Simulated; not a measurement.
The numbers below are computed, except where a source is named.
Species: Fl. Configuration: [Rn] 5f14 6d8 7s2 7p2 6f2 (a chosen configuration; the ground configuration is not known). Code: a radial shooting solver on a logarithmic mesh with Libxc functionals. Model: Dirac Kohn-Sham, AM05, spin-unpolarised, spherical densities, finite nucleus; open shells fill j = l - 1/2 first; Fermi nuclear charge, rms radius 6.1 fm (estimated from 0.836 A^(1/3) + 0.57 fm).

Unscreened Slater integrals over Kohn-Sham orbitals (eV). Large and small components are both included. Empty in this configuration: 7p3/2.

integral            value
F0(6f5/2,6f5/2)    2.4120
F2(6f5/2,6f5/2)    1.2388
F4(6f5/2,6f5/2)   0.80691
F0(6f5/2,7p1/2)    3.1959
G2(6f5/2,7p1/2)   0.20833
F0(6f5/2,7s1/2)    3.2092
G3(6f5/2,7s1/2)   0.12260
F0(6f5/2,6d5/2)    3.2240
F2(6f5/2,6d5/2)   0.26502
F4(6f5/2,6d5/2)  0.085401
G1(6f5/2,6d5/2)   0.10885
G3(6f5/2,6d5/2)  0.064631
G5(6f5/2,6d5/2)  0.045114
F0(6f5/2,7p3/2)    3.1607
F2(6f5/2,7p3/2)   0.67129
G2(6f5/2,7p3/2)   0.33005
G4(6f5/2,7p3/2)   0.21473
F0(7p1/2,7p1/2)    10.453
F0(7p1/2,7s1/2)    11.142
G1(7p1/2,7s1/2)    7.5618
F0(7p1/2,6d5/2)    12.121
G3(7p1/2,6d5/2)    2.8735
F0(7p1/2,7p3/2)    9.0268
G2(7p1/2,7p3/2)    4.1154
F0(7s1/2,7s1/2)    12.039
F0(7s1/2,6d5/2)    13.434
G2(7s1/2,6d5/2)    4.7808
F0(7s1/2,7p3/2)    9.4001
G1(7s1/2,7p3/2)    4.1637
F0(6d5/2,6d5/2)    16.090
F2(6d5/2,6d5/2)    8.6523
F4(6d5/2,6d5/2)    5.8518
F0(6d5/2,7p3/2)    9.8873
F2(6d5/2,7p3/2)    3.4590
G1(6d5/2,7p3/2)    1.3943
G3(6d5/2,7p3/2)    1.1791
F0(7p3/2,7p3/2)    8.1551
F2(7p3/2,7p3/2)    4.4865

The calculation behind this took 0.41 s on one thread (processor not recorded).
